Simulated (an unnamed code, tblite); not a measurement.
Forces on [Cr(NO)(CN)5]3- (CrC₅N₆O³⁻) at its PBE-D4/def2-SVP geometry. The state is a doublet with charge -3.

The xTB rows come from tblite. A multiply charged anion in the gas phase is held together partly by the finite basis. At r2SCAN-D4/def2-SVP the charge -3 doublet is spin-contaminated (final ⟨S²⟩ up to 1.02, 0.75 for a pure state). At r2SCAN-D4/def2-SVP the highest occupied level of the charge -3 doublet lies above zero (up to 5.97 eV). The electron is either unbound and held by the finite basis, or the level is raised by self-interaction error.

GFN1-xTB (tblite), largest force 2.39 eV/Å:

```xyz
13
positions Å, forces eV/Å
Cr    0.122    0.021    0.101    0.635    0.109    0.527
N     1.394    0.239    1.158   -1.218   -0.208   -1.011
O     2.316    0.397    1.924    0.379    0.065    0.315
C    -1.503   -0.257   -1.248   -1.711   -0.293   -1.421
N    -2.407   -0.412   -1.999    1.822    0.312    1.513
C    -0.360   -1.861    0.851   -0.415   -2.112    0.960
N    -0.589   -2.928    1.318    0.439    2.119   -0.942
C     0.394    1.866   -0.823    0.440    2.116   -0.940
N     0.595    2.928   -1.314   -0.417   -2.116    0.961
C     1.306   -0.875   -1.358    1.475   -0.993   -1.546
N     2.029   -1.378   -2.154   -1.455    0.999    1.568
C    -1.273    0.880    1.386   -1.451    0.997    1.567
N    -2.024    1.379    2.158    1.476   -0.995   -1.550
```

GFN2-xTB (tblite), largest force 3.12 eV/Å:

```
Cr -0.031 -0.005 -0.026
N -2.375 -0.407 -1.974
O 2.197 0.377 1.826
C -1.406 -0.241 -1.168
N 1.572 0.269 1.306
C -0.356 -1.725 0.768
N 0.395 1.863 -0.820
C 0.341 1.723 -0.781
N -0.357 -1.857 0.851
C 1.185 -0.813 -1.276
N -1.268 0.879 1.385
C -1.201 0.810 1.263
N 1.306 -0.872 -1.354
```

r2SCAN-D4/def2-SVP (unnamed code), largest force 1.03 eV/Å:

```
Cr -0.271 -0.047 -0.225
N 0.679 0.118 0.565
O -0.405 -0.070 -0.337
C -0.728 -0.125 -0.604
N 0.676 0.116 0.561
C -0.185 -0.920 0.415
N 0.179 0.836 -0.366
C 0.187 0.921 -0.412
N -0.158 -0.833 0.384
C 0.639 -0.433 -0.677
N -0.567 0.395 0.623
C -0.635 0.434 0.679
N 0.588 -0.391 -0.606
```

Wall time with 13 atoms in the input: r2SCAN-D4/def2-SVP single point in the unnamed code, 9.5 s on 6 threads, on Intel Xeon at 2.7 GHz. The hosts were shared, and the unnamed code was a development build.
